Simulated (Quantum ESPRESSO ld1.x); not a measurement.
All-electron atom: U III in [Xe] 4f14 5d10 5f4 6s1.5 6p6 6f0.5 (fractional occupations, a model configuration). Calculated with ld1.x of Quantum ESPRESSO 7.5: Dirac Kohn-Sham, LDA (Slater exchange, Perdew-Wang correlation), spin-unpolarised, spherical densities, point nucleus; open shells fill j = l - 1/2 first.

Normalised radial functions P(r) = r R(r) (large component), r in bohr:

r,6p1/2,6f5/2
0.003435,0.0353,0.0000
0.004806,0.0500,0.0000
0.006726,0.0708,0.0000
0.009412,0.0985,0.0000
0.01317,0.1315,0.0001
0.01843,0.1620,0.0002
0.02579,0.1718,0.0007
0.03609,0.1314,0.0019
0.0505,0.0165,0.0053
0.07067,-0.1475,0.0133
0.09889,-0.2389,0.0291
0.1373,-0.1065,0.0528
0.1921,0.2101,0.0767
0.2688,0.3170,0.0775
0.3761,-0.0671,0.0324
0.5264,-0.4834,-0.0527
0.7365,-0.2241,-0.1332
1.031,0.5253,-0.1570
1.442,0.9240,-0.1076
2.018,0.7028,0.0026
2.824,0.2913,0.1564
3.92,0.0646,0.3183
5.486,0.0060,0.4305
7.677,0.0002,0.3772
10.74,0.0000,0.1747
15.03,0.0000,0.0336
21.04,0.0000,0.0020

6p1/2: eigenvalue -44.138 eV, 4 radial nodes at r = 0.0524, 0.155, 0.361, 0.819 bohr, <r> = 1.65 bohr, 90 % of the charge inside 2.38 bohr. 6f5/2: eigenvalue -5.464 eV, 2 radial nodes at r = 0.433, 2.01 bohr, <r> = 6.57 bohr, 90 % of the charge inside 9.49 bohr.

Run time: the calculation behind this took 0.9 s on one thread (processor not recorded).
